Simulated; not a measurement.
Gas-phase electronic energies from the program, PBE0-D4/def2-TZVP geometries. CCSD(T)/CBS adds triple-zeta CCSD(T) − MP2 to the extrapolated MP2 energy (def2 sets, frozen cores). Functionals use def2-TZVPP. Elements past krypton have def2 core potentials. For Sn outer-core shells are correlated without core-valence functions, which leaves a few kJ/mol of doubt a bond. Each species was taken in one conformer, which may not be the lowest.

Reaction (redistribution): `[CH3][SnH]([OH])[OH]` + `C[Si](N)(O)Cl` → `[OH][SnH]([OH])[Cl]` + `C[Si](C)(N)O`

`[CH3][SnH]([OH])[OH]`:

Z-matrix (Å, degrees):
```
C
Sn 1 2.120
H 1 1.090 2 110.0
H 1 1.090 2 108.6 3 -119.3
H 1 1.090 2 110.0 3 120.7
O 2 1.968 1 111.9 3 -168.9
O 2 1.967 1 103.5 3 76.5
H 2 1.704 1 120.0 3 -48.1
H 6 0.960 2 113.1 1 -57.3
H 7 0.960 2 113.6 1 -179.6
```

`C[Si](N)(O)Cl`:

Z-matrix (Å, degrees):
```
C
Si 1 1.848
H 1 1.092 2 110.1
H 1 1.093 2 111.0 3 -120.3
H 1 1.092 2 110.6 3 120.2
N 2 1.694 1 110.1 3 62.1
O 2 1.637 1 114.7 3 -57.5
Cl 2 2.088 1 106.5 3 -173.7
H 6 1.006 2 121.0 1 41.8
H 6 1.007 2 120.4 1 -169.4
H 7 0.958 2 116.3 1 -97.4
```

`[OH][SnH]([OH])[Cl]`:

Z-matrix (Å, degrees):
```
Sn
O 1 1.941
Cl 1 2.324 2 109.6
O 1 1.948 2 107.4 3 -113.1
H 1 1.688 2 108.3 3 122.6
H 2 0.961 1 113.2 3 71.2
H 4 0.961 1 112.3 2 119.9
```

`C[Si](C)(N)O`:

Z-matrix (Å, degrees):
```
C
Si 1 1.861
H 1 1.093 2 111.1
H 1 1.093 2 110.7 3 120.1
H 1 1.093 2 111.0 3 -120.5
C 2 1.866 1 111.6 3 56.7
N 2 1.720 1 114.7 3 -63.9
O 2 1.654 1 103.5 3 177.4
H 6 1.093 2 110.3 1 58.8
H 6 1.094 2 111.5 1 -60.9
H 6 1.093 2 111.4 1 178.4
H 7 1.006 2 120.6 1 102.5
H 7 1.007 2 121.9 1 -47.6
H 8 0.959 2 115.2 1 166.2
```

```tsv
level	ΔE (kJ/mol)
PBE	9.1
PBE0	9.4
CCSD/def2-TZVPP	13.2
CCSD/CBS(def2)	11.7
```

Question: What does CCSD(T)/CBS give? (Estimate.)

Answer: the program gave: +12.3 kJ/mol. The listed levels differ from it by -3.2, -2.9, 0.9, -0.6 kJ/mol.

Largest T1 diagnostic among the species: 0.013.

In def2-TZVPP, CCSD(T) changes the Hartree–Fock value by +10.1 kJ/mol (the triples alone add +0.6 kJ/mol) and MP2 changes it by +14.0 kJ/mol.

CCSD(T)/CBS has its own doubt, a few kJ/mol and more with outer-core shells, so smaller differences from it don't rank the levels.

Wall-clock times of runs on species here (7 to 14 atoms): PBE0-D4/def2-TZVPP single point (4 runs), 2 to 3.6 s each on 2 to 4 threads, plus one NVIDIA H100 GPU for one of the runs; PBE0-D4/def2-TZVP relaxation (4 runs), 17 to 83 s each on 2 to 4 threads, plus one NVIDIA H100 GPU for one of the runs; PBE0-D4/def2-TZVP vibrational analysis (3 runs), 1.7 to 2.9 min each on 2 to 4 threads; CCSD(T)/def2-TZVPP single point (4 runs), 3.8 s to 3.1 min each on 2 to 4 threads, plus one NVIDIA H100 GPU for one of the runs. They ran on AMD EPYC 7R13 or Arm Neoverse V1 (where recorded). Some hosts and some GPUs were shared with other jobs. The program was a development build.
